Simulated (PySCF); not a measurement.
## NQR parameters of [OsCp(CO)3]+ ([O+]#[C-]->[Os+2]1234(<-[C-]#[O+])(<-[C-]#[O+])<-[cH]5[cH]->1[cH]->2[cH-]->3[cH]->45, [C$_{8}$H$_{5}$O$_{3}$Os]+)

Geometry:
```csv
atom,x (Å),y (Å),z (Å)
Os1,-0.013,0.031,-0.645
C2,-1.188,-0.182,1.284
C3,-0.455,1.045,1.346
C4,0.935,0.748,1.291
C5,1.072,-0.685,1.221
C6,-0.230,-1.248,1.226
H7,-2.271,-0.290,1.344
H8,-0.889,2.044,1.414
H9,1.749,1.470,1.344
H10,2.010,-1.240,1.201
H11,-0.463,-2.313,1.191
C12,1.552,0.148,-1.767
O13,2.508,0.223,-2.372
C14,-0.877,1.427,-1.653
O15,-1.401,2.279,-2.187
C16,-0.794,-1.314,-1.785
O17,-1.274,-2.144,-2.392
```

Total charge +1.

Method: field gradients with picture change at PBE0/pcSseg-1 (x2c-TZVPall-2c with s functions decontracted on Os), two-component X2C with spin–orbit coupling (screened-nuclear two-electron part), gas phase, Gaussian nuclear model, structure from PBE0-D3(BJ)/def2-SVP; PySCF 2.14 with density-fitted X2C routines.

Quadrupole moments (barn): 17O -0.02558.

Problem. Give Vzz, the asymmetry η and eQq/h.

Solution. 
| nucleus | atoms | Vzz (au) | η | eQq/h (MHz) |
| --- | --- | --- | --- | --- |
| 17O | O13/O15/O17 | -0.273 | 0.62 | 1.64 |

Problem. What do the heavy atoms' gradients become without picture change?

Solution. 
| atoms | with picture change | without |
| --- | --- | --- |
| Os1 | 2.741 | 2.438 |

Vzz in au. Without picture change the untransformed operator acts on decoupled orbitals, whose amplitude near the nucleus is too large, though p and d parts of opposite sign can make the total fall.

The PySCF run behind this (17 atoms in its input) took 16 min on one thread of AMD EPYC 7R13, with a peak memory of 2.8 GiB. The host was shared, so the time is rough.
